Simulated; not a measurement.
The californium ion Cf56+, configuration [Kr] 4d6 (the NIST ground configuration). Calculated with a radial shooting solver on a logarithmic mesh with Libxc functionals: Dirac Kohn-Sham, LB94 model potential, spin-unpolarised, spherical densities, finite nucleus; open shells fill j = l - 1/2 first; Fermi nuclear charge, rms radius 5.84 fm (estimated from 0.836 A^(1/3) + 0.57 fm).

Radial electron density D(r) = 4 pi r^2 rho(r):

```
   r/bohr * D(r) (the largest magnitude, 190, reaches the edge; | marks zero)
0.0009653 |        *
 0.001237 |           *
 0.001598 |               *
 0.002048 |                    *
 0.002624 |                          *
 0.003389 |                                *
 0.004343 |                                      *
  0.00561 |                                          *
  0.00719 |                                             *
 0.009287 |                                            *
   0.0119 |                                          *
  0.01537 |                                       *
   0.0197 |                                        *
  0.02545 |                                              *
  0.03261 |                                                     *
  0.04212 |                                                      *
  0.05398 |                                                *
  0.06917 |                                           *
  0.08936 |                                                *
   0.1145 |                                                  *
   0.1479 |                                   *
   0.1895 |                     *
   0.2448 |                     *
   0.3138 |                 *
   0.4053 |      *
   0.5194 |*
   0.6709 *
   0.8597 *
```

D(r) has 4 maxima, at r = 0.00779, 0.0380, 0.105, 0.253 bohr, and minima at 0.0165, 0.0686, 0.214 bohr, inside which lie 2.12, 10.94, 29.59 electrons.

Timing: the calculation behind this took 0.14 s of wall time on one thread (processor not recorded).
